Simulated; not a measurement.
Problem. Predict a relaxed structure of Co tetraethynylporphyrin (C28H12CoN4), charge 0, doublet, at PBE-D4/def2-SVP.

Solution. 
Cartesian coordinates in Å:
```
C -5.580 2.464 -0.253
C -4.460 1.966 -0.201
C -3.156 1.390 -0.141
C -2.041 2.218 -0.359
C -2.162 3.626 -0.638
C -0.889 4.101 -0.790
C -0.009 2.975 -0.601
N -0.717 1.815 -0.336
C 1.390 3.084 -0.686
C 1.963 4.360 -0.965
C 2.453 5.459 -1.205
C 2.244 1.982 -0.505
C 3.678 2.088 -0.593
C 4.173 0.833 -0.364
C 3.033 -0.019 -0.138
N 1.845 0.686 -0.225
C 3.156 -1.392 0.136
C 4.461 -1.967 0.193
C 5.583 -2.460 0.243
C 2.042 -2.219 0.358
C 2.163 -3.627 0.641
C 0.890 -4.101 0.798
C 0.010 -2.976 0.606
N 0.717 -1.816 0.337
C -1.389 -3.084 0.690
C -1.964 -4.359 0.973
C -2.460 -5.455 1.214
C -2.243 -1.983 0.505
C -3.677 -2.089 0.591
C -4.172 -0.836 0.358
C -3.033 0.017 0.133
N -1.844 -0.688 0.223
H -6.566 2.903 -0.299
H -3.115 4.161 -0.704
H -0.549 5.118 -1.009
H 2.884 6.427 -1.417
H 4.215 3.017 -0.805
H 5.212 0.490 -0.345
H 6.571 -2.895 0.287
H 3.116 -4.162 0.707
H 0.550 -5.117 1.022
H -2.897 -6.420 1.426
H -4.214 -3.019 0.804
H -5.212 -0.494 0.335
Co 0.000 -0.001 0.000
```
Point group D4h (tolerance 0.1 Å). The metal has 4 neighbours: N 1.98 Å, N 1.98 Å, N 1.98 Å, N 1.98 Å. This is one stationary point.

Single mean-field runs in def2-SVP are fitted with def2-universal-jkfit.

Timing: the PBE-D4/def2-SVP relaxation behind this (45 atoms in its input) took 68 s of wall time on one NVIDIA H100 GPU, with 2 threads of AMD EPYC 7R13. Command: `dft run in.yaml --threads 2 --pin off --events-out ev --progress --plain --max-ram 32768MiB --backend cuda --devices 0, --max-vram 18GiB`. The host and GPU were shared, so the time is rough. The program was a development build.
